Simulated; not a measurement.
`O=C=C=C[SiH3]`. Total charge 0; spin multiplicity 1.

```xyz
9

O    -0.796    0.761    3.175
C    -0.737    0.763    2.011
C    -0.812    0.934    0.733
C    -0.476    0.606   -0.504
Si    0.705   -0.792   -0.929
H    -0.910    1.180   -1.327
H     1.847   -0.246   -1.711
H     1.182   -1.418    0.327
H    -0.004   -1.788   -1.776
```

What are the harmonic wavenumbers in cm⁻¹ at PBE0-D4/def2-TZVP (finite differences of forces, unscaled)? (Estimate.)

The program gave: 74, 80, 243, 318, 480, 504, 575, 676, 749, 830, 909, 935, 938, 976, 1275, 1769, 2219, 2224, 2251, 2262, 3084.

Is this a minimum?

Yes, all 21 modes are real.

Give the ideal-gas thermochemistry at 298.15 K and 1 bar (rigid rotor, harmonic oscillator; point group Cs, symmetry number 1).

Zero-point energy 139.8 kJ/mol; H(298) − E = 159.1 kJ/mol; entropy 334.7 J/(mol·K), of which translation 164.1, rotation 111.2, vibration 59.4; G(298) − E = 59.3 kJ/mol. Modes under 100 cm⁻¹ are hindered rotations or soft bends, so the harmonic entropy is rough.

And at 400, 500, 600, 800 and 1000 K?


```tsv
T (K)	H − E (kJ/mol)	S (J/mol/K)	G − E (kJ/mol)
400	169.9	365.7	23.6
500	182.1	392.9	-14.4
600	195.6	417.5	-54.9
800	225.4	460.3	-142.8
1000	258.2	496.8	-238.6
```

Rotational constants (cm⁻¹)?

0.4404, 0.05877, 0.05281.

Wall-clock times of runs on this molecule (9 atoms): PBE0-D4/def2-TZVP relaxation, 37 s; PBE0-D4/def2-TZVP vibrational analysis, 2.6 min. They ran on 2 threads of Arm Neoverse V2. The hosts were shared, so the times are rough. The program was a development build.
